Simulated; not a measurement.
Species: Th4+. Configuration: [Rn] (the NIST ground configuration). Calculated with a radial shooting solver on a logarithmic mesh with Libxc functionals: Dirac Kohn-Sham, PBE, spin-unpolarised, spherical densities, finite nucleus; Fermi nuclear charge, rms radius 5.7848 fm.

Unscreened Slater integrals over Kohn-Sham orbitals (cm^-1). Large and small components are both included.

integral          value
F0(6p3/2,6p3/2)  105830
F2(6p3/2,6p3/2)   58403
F0(6p3/2,6p1/2)  111060
G2(6p3/2,6p1/2)   58374
F0(6p3/2,6s1/2)  115320
G1(6p3/2,6s1/2)   70021
F0(6p3/2,5d5/2)  128270
F2(6p3/2,5d5/2)   43540
G1(6p3/2,5d5/2)   12967
G3(6p3/2,5d5/2)   12505
F0(6p1/2,6p1/2)  117610
F0(6p1/2,6s1/2)  123070
G1(6p1/2,6s1/2)   84800
F0(6p1/2,5d5/2)  140240
G3(6p1/2,5d5/2)   18587
F0(6s1/2,6s1/2)  129690
F0(6s1/2,5d5/2)  151620
G2(6s1/2,5d5/2)   28335
F0(5d5/2,5d5/2)  209770
F2(5d5/2,5d5/2)  111300
F4(5d5/2,5d5/2)   75704

Cost: the run behind this took 0.21 s of wall time on one thread (processor not recorded).
